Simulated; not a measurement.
The numbers below are computed, except where a source is named.
Q: Coulomb parameter of the 6d shell of the seaborgium ion Sg3+ in the model configuration [Rn] 5f14 6d2 7p1, as a second difference U = [E(n + 1) + E(n - 1) - 2 E(n)] / (1)^2 with all orbitals relaxed. "Bare": the charge of the atom changes with n. "Screened": the 7p shell takes up the change at fixed total charge, which measures U(6d,6d) + U(7p,7p) - 2 U(6d,7p). Code: a radial shooting solver on a logarithmic mesh with Libxc functionals. Model: scalar-relativistic Kohn-Sham, BLYP, spin-unpolarised, spherical densities, finite nucleus; Fermi nuclear charge, rms radius 5.97 fm (estimated from 0.836 A^(1/3) + 0.57 fm). Estimate both.

A: U(bare) = 10.793 eV, U(screened by 7p) = 1.415 eV, against the Slater integral F0(6d,6d) = 12.701 eV with frozen orbitals.

Cost: 5 timed runs behind this needed 0.14 to 0.16 s of wall time each (median 0.15 s), on one thread (processor not recorded).
